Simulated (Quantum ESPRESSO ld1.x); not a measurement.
Question: The mean radii <r> (bohr) of the occupied orbitals of an atom or ion are listed with their occupations. Method: non-relativistic Kohn-Sham, PBEsol, spin-unpolarised, spherical densities, point nucleus; computed with ld1.x of Quantum ESPRESSO 7.5.

| orbital | occ. | <r> |
|---|---|---|
| 1s | 2 | 0.01760 |
| 2s | 2 | 0.07385 |
| 2p | 6 | 0.06232 |
| 3s | 2 | 0.1850 |
| 3p | 6 | 0.1757 |
| 3d | 10 | 0.1528 |
| 4s | 2 | 0.4004 |
| 4p | 6 | 0.4015 |
| 4d | 10 | 0.4018 |
| 4f | 14 | 0.3993 |
| 5s | 2 | 0.8593 |
| 5p | 6 | 0.9084 |
| 5d | 10 | 1.059 |
| 6s | 2 | 2.016 |
| 6p | 4 | 2.301 |

Name the element and its charge.

Answer: Z = 86, radon, charge +2: Rn2+ in [Hg] 6p4. The 1s radius gives Z: for a bare nucleus <r> = 1.5/Z, 0.01744 bohr for Z = 86, and screening makes it slightly larger (0.01760 here). The occupations add up to 84, and the charge is Z minus that.

Cost: the calculation behind this took 1.3 s (wall time) on one thread (processor not recorded).
